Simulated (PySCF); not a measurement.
AlN (SMILES [N]=[Al]), triplet, geometry from GFN2-xTB (such geometries of metal compounds can be far from the true shape); M062X/def2-TZVP, IEF-PCM(tetrahydrofuran) (PySCF).

Input for PySCF:
```python
from pyscf import gto, scf, dft, solvent

mol = gto.Mole()
mol.atom = '''
    Al   -0.00000000   -0.00000000   -0.59733437
    N     0.00000000    0.00000000    1.10933526
'''
mol.basis = 'def2-tzvp'
mol.spin = 2
mol.verbose = 4
mol.build()

mf = dft.UKS(mol)
mf.xc = 'm062x'
mf = mf.PCM()
mf.with_solvent.method = 'IEF-PCM'
mf.with_solvent.eps = 7.4257
mf.kernel()
mf.analyze()
```

Output, abridged:

```
PySCF version 2.14.0

[INPUT] verbose = 4
[INPUT] num. atoms = 2
[INPUT] num. electrons = 20
[INPUT] charge = 0
[INPUT] spin (= nelec alpha-beta = 2S) = 2
[INPUT] symmetry False subgroup None
[INPUT] Mole.unit = angstrom
[INPUT] Symbol           X                Y                Z      unit          X                Y                Z       unit  Magmom
[...]
nuclear repulsion = 28.2158452621671
number of shells = 24
number of NR pGTOs = 109
number of NR cGTOs = 68
basis = def2-tzvp
ecp = {}

******** <class 'pyscf.solvent._attach_solvent.PCMUKS'> ********
method = PCMUKS
initial guess = minao
damping factor = 0
level_shift factor = 0
DIIS = <class 'pyscf.scf.diis.CDIIS'>
diis_start_cycle = 1
diis_space = 8
diis_damp = 0
SCF conv_tol = 1e-09
SCF conv_tol_grad = None
SCF max_cycles = 50
direct_scf = True
direct_scf_tol = 1e-13
number electrons alpha = 11  beta = 9
XC library pyscf.dft.libxc version 7.1.2
    S. Lehtola, C. Steigemann, M. J. T. Oliveira, and M. A. L. Marques,  SoftwareX 7, 1–5 (2018)
XC functionals = m062x
    Y. Zhao and D. G. Truhlar,  Theor. Chem. Acc. 120, 215 (2008)
    Y. Zhao and D. G. Truhlar,  Theor. Chem. Acc. 120, 215 (2008)
radial grids:
    Treutler-Ahlrichs [JCP 102, 346 (1995); DOI:10.1063/1.469408] (M4) radial grids

becke partition: Becke, JCP 88, 2547 (1988); DOI:10.1063/1.454033
pruning grids: <function nwchem_prune>
grids dens level: 3
symmetrized grids: False
atomic radii adjust function: <function treutler_atomic_radii_adjust>
small_rho_cutoff = 0
******** <class 'pyscf.solvent.pcm.PCM'> (In testing) ********

WARN: PCM is an experimental feature. It is still in testing.
Features and APIs may be changed in the future.

lebedev_order = 29 (302 grids per sphere)
eps = 7.4257
frozen = False
Set gradient conv threshold to 3.16228e-05
tot grids = 33088
PCM E_diel = -0.000356753548923332
Solvent Energy = -0.000356753548923332
init E= -296.916796770252

PCM E_diel = -0.0363664884132055
Solvent Energy = -0.0363664884132055
cycle= 1 E= -296.999081930528  delta_E= -0.0823  |g|= 0.219  |ddm|= 1.01
PCM E_diel = -0.00530686771408853
Solvent Energy = -0.00530686771408853
cycle= 2 E= -296.969863029704  delta_E= 0.0292  |g|= 0.348  |ddm|= 0.519
PCM E_diel = -0.0190653366827632
Solvent Energy = -0.0190653366827632
cycle= 3 E= -297.032270976921  delta_E= -0.0624  |g|= 0.022  |ddm|= 0.243
PCM E_diel = -0.0192229243867853
Solvent Energy = -0.0192229243867853
cycle= 4 E= -297.032902114043  delta_E= -0.000631  |g|= 0.00985  |ddm|= 0.0366
[...]
converged SCF energy = -297.033315640994  <S^2> = 2.0219448  2S+1 = 3.0145944
Total Energy =                        -297.033315640993862
[...]
spin_pop of  0 Al 4py       0.00080
spin_pop of  0 Al 4pz       0.00582
spin_pop of  0 Al 5px       0.00008
spin_pop of  0 Al 5py       0.00011
spin_pop of  0 Al 5pz       0.00028
spin_pop of  0 Al 6px      -0.00001
spin_pop of  0 Al 6py      -0.00000
spin_pop of  0 Al 6pz       0.00007
spin_pop of  0 Al 3dxy      0.00000
spin_pop of  0 Al 3dyz      0.00560
spin_pop of  0 Al 3dz^2    -0.00033
spin_pop of  0 Al 3dxz     -0.00048
spin_pop of  0 Al 3dx2-y2    0.00000
spin_pop of  0 Al 4dxy      0.00000
spin_pop of  0 Al 4dyz     -0.00001
spin_pop of  0 Al 4dz^2     0.00021
spin_pop of  0 Al 4dxz     -0.00007
spin_pop of  0 Al 4dx2-y2    0.00000
spin_pop of  0 Al 4f-3      0.00000
spin_pop of  0 Al 4f-2      0.00000
spin_pop of  0 Al 4f-1      0.00032
spin_pop of  0 Al 4f+0      0.00000
spin_pop of  0 Al 4f+1      0.00016
spin_pop of  0 Al 4f+2      0.00000
spin_pop of  0 Al 4f+3      0.00000
spin_pop of  1 N 1s        0.00000
spin_pop of  1 N 2s        0.00462
spin_pop of  1 N 3s       -0.00157
spin_pop of  1 N 4s        0.00095
spin_pop of  1 N 5s        0.00003
spin_pop of  1 N 2px       0.26853
spin_pop of  1 N 2py       0.67662
spin_pop of  1 N 2pz       0.48537
spin_pop of  1 N 3px      -0.00230
spin_pop of  1 N 3py       0.00277
spin_pop of  1 N 3pz       0.00141
spin_pop of  1 N 4px      -0.00019
spin_pop of  1 N 4py      -0.00000
spin_pop of  1 N 4pz      -0.00031
spin_pop of  1 N 3dxy      0.00008
spin_pop of  1 N 3dyz      0.00121
spin_pop of  1 N 3dz^2     0.00193
spin_pop of  1 N 3dxz      0.00053
spin_pop of  1 N 3dx2-y2    0.00003
spin_pop of  1 N 4dxy     -0.00000
spin_pop of  1 N 4dyz      0.00015
spin_pop of  1 N 4dz^2     0.00025
spin_pop of  1 N 4dxz      0.00007
spin_pop of  1 N 4dx2-y2   -0.00000
spin_pop of  1 N 4f-3      0.00002
spin_pop of  1 N 4f-2      0.00001
spin_pop of  1 N 4f-1      0.00006
spin_pop of  1 N 4f+0      0.00017
spin_pop of  1 N 4f+1      0.00004
spin_pop of  1 N 4f+2      0.00000
spin_pop of  1 N 4f+3      0.00002
 ** Mulliken Spin Density (per atom)  **
spin density of  0 Al =      0.55950
spin density of  1 N =      1.44050
 ** Mulliken pop alpha/beta on meta-lowdin orthogonal AOs **
 ** Mulliken pop       alpha | beta **
In total            11.00000 | 9.00000
 ** Mulliken atomic charges   ( Nelec_alpha | Nelec_beta ) **
charge of  0Al =      0.59092  (     6.48429      5.92479 )
charge of  1N =     -0.59092  (     4.51571      3.07521 )
Dipole moment(X, Y, Z, Debye):  0.00000,  0.00000, -5.06198
```
